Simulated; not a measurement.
Dispersion coefficients C6 (hartree bohr^6) between ground-configuration atoms and ions, from the Casimir-Polder integral (3/pi) of alpha_A(iw) alpha_B(iw). Method: non-relativistic Kohn-Sham, LDA (Slater exchange, Perdew-Wang correlation), spin-polarised, spherical densities, point nucleus; open shells are filled with parallel spins first; computed with a radial shooting solver on a logarithmic mesh with Libxc functionals. Response by self-consistent Sternheimer equations with the Hartree and adiabatic LDA kernel. For heavy and open-shell atoms this level of theory can miss by tens of per cent.

| C6 | Co | Mg2+ | Zn | F+ | He | Cr |
|---|---|---|---|---|---|---|
| Co | 430.0 |  |  |  |  |  |
| Mg2+ | 9.269 | 0.6243 |  |  |  |  |
| Zn | 345.4 | 7.944 | 278.8 |  |  |  |
| F+ | 29.26 | 1.385 | 24.67 | 3.540 |  |  |
| He | 23.57 | 0.9139 | 19.70 | 2.520 | 1.866 |  |
| Cr | 487.9 | 9.833 | 389.1 | 31.35 | 25.41 | 561.7 |

Static polarisabilities (bohr^3): Co ([Ar] 3d7 4s2) 51.55, Mg2+ ([Ne]) 0.5136, Zn ([Ar] 3d10 4s2) 38.53, F+ ([He] 2s2 2p4) 1.891, He ([He]) 1.659, Cr ([Ar] 3d5 4s1) 68.31. The combination rule 2 Ca Cb / ((alpha_b/alpha_a) Ca + (alpha_a/alpha_b) Cb) gives 6.886 for Zn-Mg2+, against 7.944 from the integral.

Cost: 6 timed runs behind this took 0.08 to 0.7 s of wall time each (median 0.42 s), on one thread (processor not recorded).
